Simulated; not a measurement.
Born–Oppenheimer molecular dynamics of Cl₃Ge₂H₅S (11 atoms, charge 0, multiplicity 1). It starts at the highest image of a converged band. Of that band: Neighbouring images differ by up to 1.6 eV, so the band resolves the path poorly. A vibrational analysis at the climbing image gives one clearly imaginary mode, 1032i cm⁻¹, and a faint second one (17i cm⁻¹) that may be numerical noise or a soft torsion: probably a first-order saddle point.

These are results of RKS PBE/def2-SVP, not measurements.

```yaml
ensemble: NVE (velocity Verlet)
time_step: 0.5 fs
steps_asked: 200
starting_velocities_drawn_for: 100 K
seed: 10014
```

First frame:

```xyz
11
Properties=species:S:1:pos:R:3
Ge 0.446 0.294 0.077
Ge -0.236 0.099 2.879
H -1.688 -0.319 2.556
H 0.600 -1.084 3.424
H -0.268 1.243 3.942
Cl 1.796 0.022 -1.638
Cl -1.326 1.387 -0.538
Cl -0.095 -1.863 0.255
S 1.733 2.314 0.870
H 2.836 1.563 1.158
H 0.806 1.225 1.829
```

Problem. What does the run give?

Solution. The run went to its last step.

| Property | Result |
| --- | --- |
| steps done | 200 |
| time covered | 100 fs |
| mean temperature over the second half | 1294 K |
| spread of the potential energy over the second half | 16.6 meV per atom |
| mean potential energy of the second half above the start | -126.2 meV per atom |

The conserved energy stayed within 0.11 meV per atom of its start (net change 0.015 meV per atom), so the integration is sound. The kinetic energy rose, since the run started high on the potential surface and went downhill. It ends in pieces (Cl3Ge2H3 + H2S), so much of that is their flight and rotation, not heat. A run of 0.1 ps of so small a system gives no equilibrium averages. The orbitals stay closed-shell, which can raise the energy where a bond breaks towards radicals; this wasn't checked here.

Problem. What happens to the structure?

Solution. Between its relaxed ends the band would form Ge1–S9, Ge2–H11 and break Ge1–Ge2, S9–H11. These pairs go: Ge1–S9 2.52 → 3.94 Å, Ge2–H11 1.86 → 4.89 Å, Ge1–Ge2 2.89 → 2.30 Å, S9–H11 1.72 → 1.44 Å. In the last frame they stand as before the step (other bonds may differ from the relaxed reactants and products). It ends as Cl3Ge2H3 + H2S. Pairs count as bonded within 1.25 times the sum of covalent radii (0.12 Å more for H–H). This is one draw of velocities; another would differ in detail.

Problem. How do temperature and energy run in time?

Solution. 
| time (fs) | T (K) | potential energy less start (eV) | conserved less start (meV/atom) |
| --- | --- | --- | --- |
| 0 | 100 | 0.000 | 0.00 |
| 3 | 82 | 0.021 | 0.01 |
| 6 | 75 | 0.029 | 0.01 |
| 9 | 74 | 0.030 | 0.00 |
| 12 | 52 | 0.057 | 0.02 |
| 15 | 65 | 0.041 | 0.01 |
| 18 | 93 | 0.008 | 0.02 |
| 21 | 160 | -0.070 | 0.02 |
| 24 | 241 | -0.165 | -0.05 |
| 27 | 307 | -0.240 | 0.03 |
| 30 | 495 | -0.460 | -0.06 |
| 33 | 534 | -0.504 | 0.03 |
| 36 | 750 | -0.757 | -0.05 |
| 39 | 847 | -0.869 | 0.00 |
| 42 | 938 | -0.976 | -0.07 |
| 45 | 892 | -0.921 | 0.02 |
| 48 | 941 | -0.978 | 0.01 |
| 51 | 1054 | -1.110 | -0.09 |
| 54 | 1003 | -1.050 | 0.04 |
| 57 | 1086 | -1.148 | -0.05 |
| 60 | 1056 | -1.112 | 0.04 |
| 63 | 1198 | -1.278 | -0.07 |
| 66 | 1202 | -1.282 | 0.06 |
| 69 | 1335 | -1.437 | -0.08 |
| 72 | 1318 | -1.417 | 0.04 |
| 75 | 1451 | -1.572 | -0.05 |
| 78 | 1442 | -1.561 | 0.00 |
| 81 | 1501 | -1.631 | -0.09 |
| 84 | 1438 | -1.556 | 0.00 |
| 87 | 1395 | -1.507 | 0.02 |
| 90 | 1443 | -1.563 | -0.09 |
| 93 | 1357 | -1.462 | 0.02 |
| 96 | 1382 | -1.492 | -0.04 |
| 99 | 1313 | -1.411 | 0.03 |

Run time: 6.6 min on 4 threads of Intel(R) Xeon(R) Platinum 8259CL CPU @ 2.50GHz (Skylake/Cascade Lake) (shared host), peak memory 0.33 GiB.
